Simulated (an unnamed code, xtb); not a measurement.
**Ranking isomers of CHFSSn**

3 gas-phase structures of CHFSSn, found in a search over its isomers (lower ones may exist). Each was relaxed with GFN2-xTB:

A. a singlet given by its coordinates
B. a singlet given by its coordinates
C. `[F][Sn][CH]=S`, a triplet

A (Å):

```
atom    x (Å)    y (Å)    z (Å)
   C   0.6398  -0.7331  -1.7932
   F  -0.9975  -3.3268  -2.7570
   S   1.9159  -1.3591  -2.6226
  Sn   0.3613  -2.9462  -1.2523
   H   0.4581   0.3271  -1.9550
```

Close contacts (Å): C1–S3 1.65, C1–Sn4 2.30, F2–Sn4 2.06, S3–Sn4 2.61, C1–H5 1.09.

B (Å):

```xyz
5

C     0.2029   -0.7304    0.2837
F     0.5390   -0.1538    1.4836
S     0.1920    0.4878   -1.0978
Sn    1.8256   -1.2236   -1.1858
H    -0.7818   -1.1771    0.4146
```

Close contacts (Å): C1–F2 1.37, C1–S3 1.84, C1–Sn4 2.24, S3–Sn4 2.37, C1–H5 1.09.

Problem. Which do you expect lowest at r2SCAN-D4/def2-SVP, and how would the others follow?

Solution. Calculated order at r2SCAN-D4/def2-SVP: A (0.000), B (0.043), C (0.764) eV. Less than 1 kcal/mol parts A and B, so the order within that pair means little.

Energies above the lowest of each column, in eV; the last columns are at B3LYP-D3(BJ)/def2-SVP geometries (a dash: not run or not comparable):

| structure | GFN2-xTB | HF/STO-3G | r2SCAN-D4/def2-SVP | B3LYP-D3(BJ)/def2-SVP |
| --- | --- | --- | --- | --- |
| A | 0.000 | 1.782 | 0.000 | 0.000 |
| B | 0.311 | 0.000 | 0.043 | 0.198 |
| C | – | 1.886 | 0.764 | 0.911 |

B3LYP-D3(BJ)/def2-SVP puts A lowest; HF/STO-3G picks B. Flexible structures stand in one conformer each, not always the lowest. GFN2-xTB has no spin polarisation and isn't compared across spin states. Open shells are spin-unrestricted. Atoms past krypton carry core potentials in the def2 sets, without spin–orbit terms.

Programs: unnamed code, xtb 6.7.1.

Wall times with 5 atoms in the input: unnamed code (14 runs), 0.68 s to 1.8 min each. They ran on one thread of Arm Neoverse V1. Each time covers all that its run computed. The hosts were shared, and the unnamed code was a development build.
